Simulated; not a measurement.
Species: the caesium ion Cs3+. Configuration: [Kr] 4d10 5s2 5p2 6s2 (not the ground configuration).

Calculated with a radial shooting solver on a logarithmic mesh with Libxc functionals: Dirac Kohn-Sham, PBE, spin-unpolarised, spherical densities, finite nucleus; open shells are shared between the two j in proportion to 2j + 1; Fermi nuclear charge, rms radius 4.8041 fm.

Energy parts (Ry):
total: -15572.1612
kinetic: 16582.5641
electron-nucleus: -37716.2228
Hartree: 5944.0361
exchange-correlation: -382.5385

Orbitals (lengths in bohr, moments of r in powers of bohr):
| orbital | occ. | eigenvalue (Ry) | <1/r> |
|---|---|---|---|
| 1s1/2 | 2 | -2632.011 | 59.40 |
| 2s1/2 | 2 | -415.2642 | 13.92 |
| 2p1/2 | 2 | -390.8637 | 13.90 |
| 2p3/2 | 4 | -364.9706 | 12.73 |
| 3s1/2 | 2 | -88.71241 | 4.990 |
| 3p1/2 | 2 | -78.51659 | 4.901 |
| 3p3/2 | 4 | -73.55345 | 4.612 |
| 3d3/2 | 4 | -55.63600 | 4.470 |
| 3d5/2 | 6 | -54.58221 | 4.396 |
| 4s1/2 | 2 | -19.13356 | 2.036 |
| 4p1/2 | 2 | -15.47070 | 1.930 |
| 4p3/2 | 4 | -14.45517 | 1.837 |
| 4d3/2 | 4 | -8.48890 | 1.608 |
| 4d5/2 | 6 | -8.31899 | 1.585 |
| 5s1/2 | 2 | -4.54092 | 0.8162 |
| 5p1/2 | 0.666667 | -3.52703 | 0.7314 |
| 5p3/2 | 1.33333 | -3.36215 | 0.7025 |
| 6s1/2 | 2 | -1.66910 | 0.3779 |

The highest occupied level is 6s1/2 at -22.709 eV. The electron density at the nucleus is 2.963e+05 e/bohr^3.

Cost: the run behind this needed 0.17 s of wall time on one thread (processor not recorded).
